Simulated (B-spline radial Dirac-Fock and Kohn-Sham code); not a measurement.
**Bk⁺: non-radiative channels of the L3 vacancy**

System: the Bk⁺ ion in the configuration [Rn] 5f9 7s1.

Level of theory: one-electron (LDA, Dirac) transition rates at Dirac-Fock energies; a radial atomic solver. Kinetic energies are configuration averages from the vacuum level; the two-hole energies are estimated from single-hole states.

```tsv
transition	kinetic energy (eV)	width (meV)	share (%)
L3-M1M3	7807.3	152	3.1
L3-M2M3	8199.6	262	5.4
L3-M1M5	8646.0	52.1	1.1
L3-M2M5	9044.9	88.2	1.8
L3-M3M3	9367.3	283	5.8
L3-M3M4	9989.8	323	6.6
L3-M3M5	10223.0	399	8.2
L3-M4M4	10607.7	44.2	0.9
L3-M4M5	10833.8	858	17.6
L3-M5M5	11063.9	529	10.9
L3-M2N3	11976.3	45.8	0.9
L3-M3N1	12634.9	41.3	0.8
L3-M3N2	12820.2	64.1	1.3
L3-M3N3	13141.2	121	2.5
L3-M3N4	13433.4	76.1	1.6
L3-M3N5	13491.8	92.3	1.9
L3-M4N3	13768.5	51.4	1.1
L3-M5N3	13994.9	71.8	1.5
L3-M4N5	14119.9	141	2.9
L3-M5N4	14287.7	172	3.5
L3-M5N5	14347.2	201	4.1
L3-M5N6	14734.6	52.4	1.1
L3-M5N7	14752.2	44.5	0.9
L3-M5O5	15150.9	40.4	0.8
```

The listed channels hold 86 % of the non-radiative rate. Summed by principal shells, of 4.87 eV in all: LMM 62.3 %, LMN 27.6 %, LMO 5.6 %, LNN 2.8 %, LNO 1.1 %, LMP 0.4 %.

Values without a named source are computed, but for edge energies of neutral atoms, which are taken from tables.
